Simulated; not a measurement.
# Molecular dynamics of CO

Input file:

```yaml
accuracy: low
crystal:
  lattice:
    - [8.862095, 0.0, 0.0]
    - [0.0, 8.862095, 0.0]
    - [0.0, 0.0, 8.862095]
  atoms:
    - { symbol: O, position: [0.09150562, 0.32875836, -0.10513315] }
    - { symbol: C, position: [0.00468445, 0.41106188, -0.05254484] }
    - { symbol: O, position: [0.4795957, 0.24270892, 0.6163859] }
    - { symbol: C, position: [0.41995457, 0.13980903, 0.57306979] }
    - { symbol: O, position: [0.68689836, 0.25853653, 0.94232225] }
    - { symbol: C, position: [0.74653178, 0.17942859, 0.86223017] }
    - { symbol: O, position: [0.81313352, 0.70004142, 0.92758545] }
    - { symbol: C, position: [0.78937679, 0.72630875, 1.0500197] }
    - { symbol: O, position: [0.6250097, 0.16692028, 0.27081138] }
    - { symbol: C, position: [0.61990068, 0.04860642, 0.31787586] }
    - { symbol: O, position: [0.48910558, 0.55646263, 0.61282269] }
    - { symbol: C, position: [0.51968453, 0.67599246, 0.59970954] }
    - { symbol: O, position: [0.14084087, 0.15152701, 0.26214931] }
    - { symbol: C, position: [0.07113963, 0.20007732, 0.35531481] }
    - { symbol: O, position: [0.4411703, 0.48854333, 0.15779942] }
    - { symbol: C, position: [0.39222419, 0.438384, 0.05243138] }
    - { symbol: O, position: [0.40891939, 0.78816583, -0.00103383] }
    - { symbol: C, position: [0.43991406, 0.89223178, -0.07090289] }
    - { symbol: O, position: [0.91912269, 0.46667204, 0.57235262] }
    - { symbol: C, position: [0.86683099, 0.37113588, 0.49733975] }
    - { symbol: O, position: [1.08929126, 0.92595721, 0.71180704] }
    - { symbol: C, position: [1.09280977, 0.90746592, 0.83818488] }
    - { symbol: O, position: [0.12121926, 0.78803512, 0.31545244] }
    - { symbol: C, position: [0.21778344, 0.71572903, 0.35982929] }
basis:
  ecutwfc: 420.0
kpoints:
  mp_grid: { grid: [1, 1, 1] }
hamiltonian:
  xc: pbe
scf:
  occupations: { method: fermi_dirac, width: 0.05 }
  lower_state_search: "off"
  max_iter: 96
md:
  timestep: 6
  n_steps: 150
  ensemble: nvt_langevin
  temperature: 500.0
  initial_velocities: maxwell_boltzmann
  seed: 163156
  friction: 0.02
```

Command:

```bash
$ dft run input.yaml --threads 1 --pin off --max-ram 3072MiB --backend cpu --events-out ev --progress --plain --runs-dir out
```

It goes on from the last frame of an earlier run, with new velocities.

Output, in part (step lines):

```
md step     0: t =     0.00 fs  T =   479.2 K  F+E_penalty+E_count = -9798.81852925 eV  E_kin = 1.486490 eV  (11 SCF iters)
md step     1: t =     6.00 fs  T =  1304.7 K  F+E_penalty+E_count = -9796.24516414 eV  E_kin = 4.047412 eV  (13 SCF iters)
md step     2: t =    12.00 fs  T =  7523.0 K  F+E_penalty+E_count = -9778.52929270 eV  E_kin = 23.338169 eV  (18 SCF iters)
md step     3: t =    18.00 fs  T = 24238.8 K  F+E_penalty+E_count = -9731.14544075 eV  E_kin = 75.194575 eV  (26 SCF iters)
md step     4: t =    24.00 fs  T = 34507.5 K  F+E_penalty+E_count = -9694.42714153 eV  E_kin = 107.050524 eV  (32 SCF iters)
md step     5: t =    30.00 fs  T = 33501.5 K  F+E_penalty+E_count = -9694.64197488 eV  E_kin = 103.929775 eV  (31 SCF iters)
md step     6: t =    36.00 fs  T = 41331.5 K  F+E_penalty+E_count = -9687.13181934 eV  E_kin = 128.220084 eV  (28 SCF iters)
md step     7: t =    42.00 fs  T = 82688.0 K  F+E_penalty+E_count = -9710.99242352 eV  E_kin = 256.518102 eV  (26 SCF iters)
[... lines left out ...]
md step   102: t =   612.00 fs  T = 278510202.5 K  F+E_penalty+E_count = -9709.79744241 eV  E_kin = 864005.483353 eV  (36 SCF iters)
md step   103: t =   618.00 fs  T = 219107019.1 K  F+E_penalty+E_count = -9691.46986097 eV  E_kin = 679722.553343 eV  (32 SCF iters)
```

The steps, from the saved trajectory:

```tsv
time (fs)	T (K)	potential energy less start (eV)
0.0	479	0.000
18.0	24239	67.673
36.0	41331	111.687
54.0	9371364	88.217
72.0	4698774	76.780
90.0	3216622	88.124
108.0	36725195	60.569
126.0	25144991	96.834
144.0	32621365	519.145
162.0	30006775	147.999
180.0	15886868	275.068
198.0	9234477	81.125
216.0	8167283	365.345
234.0	16520876	97.571
252.0	8131090	138.769
270.0	5470547	70.633
288.0	24023461	97.103
306.0	15833665	238.260
324.0	12765308	134.500
342.0	8653788	84.047
360.0	12035010	79.927
378.0	55320174	114.674
396.0	59174624	101.987
414.0	34922889	406.211
432.0	56717304	815.441
450.0	78264166	142.479
468.0	42792581	145.284
486.0	151478808	117.724
504.0	92810596	621.610
522.0	191213359	167.362
540.0	101265846	87.195
558.0	50408708	124.834
576.0	25643280	325.801
594.0	558441660	82.998
612.0	278510202	89.021
```

The calculation hadn't finished when its time ran out. The temperature shot up to 5.6e+08 K, far beyond the bath's, so the integration failed: the time step of 6 fs is too long for the fastest motions that this run met, and the later frames carry no physical meaning.

Mean squared displacements from the first frame to the last, about the centre of mass: O 361266.42 Å², C 419784.40 Å².

Last frame:

```xyz
24
Lattice="8.8621 0.0000 0.0000 0.0000 8.8621 0.0000 0.0000 0.0000 8.8621" Properties=species:S:1:pos:R:3
O -925.365 -586.344 277.547
C -259.358 -144.847 256.081
O -511.488 -45.076 284.497
C 160.334 384.070 52.270
O 3.545 56.930 -499.691
C -837.460 983.651 -196.489
O 477.304 -162.954 784.494
C 7.795 396.738 104.240
O 316.618 -57.113 -201.601
C 319.442 587.324 500.588
O 68.722 -140.625 209.274
C -122.098 -239.916 -504.754
O 623.069 -15.454 -249.228
C -104.660 24.209 156.030
O 384.212 -122.774 412.324
C 788.440 -118.892 -448.377
O 32.998 0.921 28.062
C -354.012 -168.049 51.617
O -297.050 -52.432 -256.713
C -242.504 98.138 -420.499
O 612.305 -119.820 -173.251
C -179.177 326.698 -479.674
O -131.481 -70.137 -40.659
C 85.902 -244.621 279.990
```

Time of the run: 41 min on 1 thread of Arm Neoverse V1, on a shared host, peak memory 0.56 GiB.
